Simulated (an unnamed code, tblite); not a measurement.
Forces on Cu(NH3)(CN) (CH₃CuN₂) at its r2SCAN-D4/def2-SVP geometry. The state is a singlet with charge 0.

The xTB rows come from tblite.

GFN1-xTB (tblite), largest force 2.70 eV/Å:

```xyz
7
positions Å, forces eV/Å
Cu    0.264    0.051    0.521   -0.276   -0.053   -0.546
N    -0.609   -0.118   -1.202   -0.546   -0.107   -1.083
H    -1.615   -0.283   -1.113    0.584    0.095   -0.106
H    -0.234   -0.895   -1.753   -0.255    0.469    0.283
H    -0.501    0.723   -1.776   -0.092   -0.516    0.296
C     1.084    0.210    2.141    1.213    0.235    2.399
N     1.611    0.312    3.182   -0.628   -0.122   -1.243
```

GFN2-xTB (tblite), largest force 2.46 eV/Å:

```
Cu -0.203 -0.039 -0.400
N -0.335 -0.066 -0.666
H 0.110 0.021 0.211
H 0.105 0.025 0.214
H 0.107 0.017 0.213
C 1.106 0.214 2.187
N -0.890 -0.173 -1.760
```

PBE-D4/def2-TZVP (unnamed code), largest force 0.16 eV/Å:

```
Cu -0.027 -0.005 -0.052
N -0.070 -0.015 -0.144
H -0.063 -0.010 0.065
H 0.061 -0.063 0.008
H 0.038 0.081 0.005
C 0.066 0.013 0.131
N -0.006 -0.001 -0.012
```

Wall times with 7 atoms in the input: PBE-D4/def2-TZVP single point in the unnamed code, 1.4 s on 4 threads, on Arm Neoverse V2. The hosts were shared, and the unnamed code was a development build.
